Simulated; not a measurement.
## Nudged elastic band run: CH3FSe

The input (input.yaml):

```yaml
crystal:
  periodic: [false, false, false]
  atoms:
    - { symbol: F, position_ang: [0.494751, -0.116899, -1.498274] }
    - { symbol: C, position_ang: [0.002349, -0.479189, -0.270741] }
    - { symbol: Se, position_ang: [-0.881276, 0.992854, 0.691023] }
    - { symbol: H, position_ang: [0.825265, -0.876863, 0.358018] }
    - { symbol: H, position_ang: [-0.788892, -1.25072, -0.387066] }
    - { symbol: H, position_ang: [0.389803, 1.666816, 1.060838] }
basis:
  gaussian: { orbitals: def2-SVP }
hamiltonian:
  xc: pbe
neb:
  order_check: false
  images: 7
  f_tol: 0.05
  max_iterations: 60
  initial_path: idpp
  final_atoms:
    - { symbol: F, position_ang: [0.6485007, -0.12698473, -1.43890345] }
    - { symbol: C, position_ang: [0.1409422, -0.48698447, -0.21682682] }
    - { symbol: Se, position_ang: [0.28860403, 0.92608505, 1.14479343] }
    - { symbol: H, position_ang: [0.71641144, -1.34170798, 0.19934435] }
    - { symbol: H, position_ang: [-0.92630283, -0.76989953, -0.32372929] }
    - { symbol: H, position_ang: [-0.82615554, 1.73549066, 0.58911977] }
```

Command:

```bash
$ dft run input.yaml --threads 1 --pin off --max-ram 2048MiB --backend cpu --events-out ev --progress --plain --runs-dir out
```

Output, in part (warnings, iteration lines, the closing report on the highest movable image, with atoms numbered from 0):

```
NEB end point (image 0): max|allowed force component| = 8.882e-3 eV/Å (the criterion of neb.relax_end_points is 1.000e-2)
NEB end point (image 8): max|allowed force component| = 7.535e-3 eV/Å (the criterion of neb.relax_end_points is 1.000e-2)
NEB iter   1: max|band force component| = 1.277e0 eV/Å  barrier→ = 0.4000 eV  barrier← = 0.4000 eV  Δτ_max = 0.2000 Å  (221 SCF iters)
NEB iter   2: max|band force component| = 3.676e-1 eV/Å  barrier→ = 0.2137 eV  barrier← = 0.2138 eV  CI = image 4  Δτ_max = 0.2000 Å  (221 SCF iters)
NEB iter   3: max|band force component| = 2.224e-1 eV/Å  barrier→ = 0.1735 eV  barrier← = 0.1735 eV  CI = image 4  Δτ_max = 0.0671 Å  (186 SCF iters)
NEB iter   4: max|band force component| = 2.920e-2 eV/Å  barrier→ = 0.1712 eV  barrier← = 0.1712 eV  CI = image 4  Δτ_max = 0.0000 Å  (369 SCF iters)
Total energy: -69126.99954990 eV, -2540.3703774956 hartree
Atom 0 at     0.819721     0.074321    -1.133127 Å, force    -0.006812     0.006746     0.011088 eV/Å
Atom 1 at     0.011550    -0.526415    -0.209357 Å, force     0.004099    -0.006414    -0.005909 eV/Å
Atom 2 at    -0.613833     0.785849     1.177039 Å, force     0.014645     0.017670    -0.014971 eV/Å
Atom 3 at     0.569871    -1.330109     0.314439 Å, force     0.004526    -0.003771     0.004464 eV/Å
Atom 4 at    -0.887557    -0.943548    -0.708971 Å, force    -0.006687    -0.000358    -0.003621 eV/Å
Atom 5 at     0.142249     1.875902     0.513775 Å, force    -0.009771    -0.013873     0.008950 eV/Å
Dipole moment:    -0.031245    -0.179714    -0.023274 e Å
```

The forces met the threshold. A vibrational analysis at the climbing image gives one clearly imaginary mode, 276i cm⁻¹: a first-order saddle point.

Final band (atoms are numbered from 1 in the order of the input):

```
image  path coordinate (Å)  energy (eV)  dihedral F1–C2–Se3–H6 (°)
    0                 0.00        0.000                        -75
    1                 0.31        0.022                        -57
    2                 0.62        0.078                        -39
    3                 0.93        0.142                        -20
    4                 1.25        0.171                          0
    5                 1.56        0.142                         20
    6                 1.87        0.078                         39
    7                 2.19        0.021                         57
    8                 2.50        0.000                         75
```

Run time: 37 s on 1 thread of Intel(R) Xeon(R) Platinum 8488C (Sapphire Rapids), on a shared host, peak memory 0.17 GiB.
